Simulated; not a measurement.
Reactions of AlClFH3OSi (`[F][Al]([Cl])[O][SiH3]`).

Isolated molecules relaxed with PBE0-D4/def2-TZVP; ΔE leaves out vibrations. CCSD(T)/CBS is the MP2 limit (def2-TZVPP, def2-QZVPP) plus CCSD(T) − MP2 in def2-TZVPP, frozen cores. This one scheme is used for every species. DFT in def2-TZVPP. B3LYP here is the variant with VWN-RPA as its local correlation; programs differ in this. For Ga, Ge outer-core shells are correlated without core-valence functions, which leaves a few kJ/mol of doubt a bond. Scalar relativity is left out up to krypton. Each species was taken in one conformer, which may not be the lowest.

```tsv
reaction	B2PLYP (kcal/mol)	B3LYP-D4 (kcal/mol)	CCSD/CBS(def2) (kcal/mol)	r2SCAN-D4 (kcal/mol)	CCSD(T)/CBS(def2) (kcal/mol)
`[F][Al]([Cl])[O][SiH3]` + `[GaH3]` → `[SiH3][O][Al]([Cl])[GaH2]` + H–F	35.8	33.9	34.1	35.1	33.3
`[F][Al]([Cl])[O][SiH3]` + H–F → `[F][Al]([F])[O][SiH3]` + HCl	-5.9	-5.3	-4.8	-4.7	-4.5
`[F][Al]([Cl])[O][SiH3]` + H₂S → `[SiH3][O][Al]([SH])[Cl]` + H–F	17.2	16.3	16.0	15.6	15.1
`[F][Al]([Cl])[O][SiH3]` + `O[SiH3]` → `[SiH3][O][Al]([Cl])[O][SiH3]` + H–F	5.6	4.6	4.4	5.6	4.4
`[F][Al]([Cl])[O][SiH3]` + `N=C=O` → `O=C=[N][Al]([F])[Cl]` + `O[SiH3]`	4.6	4.7	4.5	4.6	4.6
`[F][Al]([Cl])[O][SiH3]` + CH₃OH → `C[O][Al]([F])[O][SiH3]` + HCl	6.1	5.8	6.8	7.0	6.8
`[F][Al]([Cl])[O][SiH3]` + `[OH][GeH]([F])[F]` → `[F][GeH]([F])[O][SiH3]` + `[OH][Al]([F])[Cl]`	2.7	2.6	2.4	2.6	2.2
`[F][Al]([Cl])[O][SiH3]` + H₂O → `[OH][Al]([Cl])[O][SiH3]` + H–F	10.9	10.7	11.1	10.7	10.8
`[F][Al]([Cl])[O][SiH3]` + NH₃ → `[NH2][Al]([F])[O][SiH3]` + HCl	15.2	15.0	15.6	15.9	15.6
`[F][Al]([Cl])[O][SiH3]` + H₂ → `[F][AlH][O][SiH3]` + HCl	31.2	31.5	31.7	33.4	32.2
```

Largest T1 diagnostic: 0.018, for `N=C=O`.

Wall-clock times of runs on species here (2 to 12 atoms): PBE0-D4/def2-TZVPP single point (23 runs), 0.05 to 6.5 s each on 2 to 4 threads, plus one NVIDIA H100 GPU for one of the runs; PBE0-D4/def2-TZVP vibrational analysis (21 runs), 0.15 s to 4.8 min each on 2 to 4 threads. They ran on various AMD EPYC, Arm Neoverse and Intel Xeon processors (where recorded). Some hosts and some GPUs were shared, and the program was a development build.
